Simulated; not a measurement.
Results of a calculation; reference values are marked as such.
All-electron atom: Tb X in [Kr] 4d10 4f6 5s2 5p2. Code: a radial shooting solver on a logarithmic mesh with Libxc functionals. Model: scalar-relativistic Kohn-Sham, PBEsol, spin-unpolarised, spherical densities, point nucleus.

Normalised radial functions P(r) = r R(r), r in bohr:

```
   r/bohr * 4s, o 4p (the largest magnitude, 1.61, reaches the edge; | marks zero, & curves that meet)
 0.002624                             o   *
 0.003946                             o    *
 0.005934                             |o    *
 0.008923                             | o    *
  0.01342                             |  o  *
  0.02018                             |  *  o
  0.03035                           * |        o
  0.04563                    *        |         o
  0.06808                   *         |      o
   0.1024                          o *|
    0.154               o             |             *
   0.2315                   o         |          *
   0.3482               *             |           o
   0.5236  *                          |                         o
   0.7873               *             |               o
    1.184                          *  |   o
     1.78                             &
    2.677                             &
    4.026                             &
```

4s: eigenvalue -532.10 eV, 3 radial nodes at r = 0.0262, 0.105, 0.282 bohr, <r> = 0.538 bohr, 90 % of the charge inside 0.772 bohr. 4p: eigenvalue -434.22 eV, 2 radial nodes at r = 0.0937, 0.283 bohr, <r> = 0.569 bohr, 90 % of the charge inside 0.825 bohr.

Run time: the calculation behind this took 0.18 s (wall time) on one thread (processor not recorded).
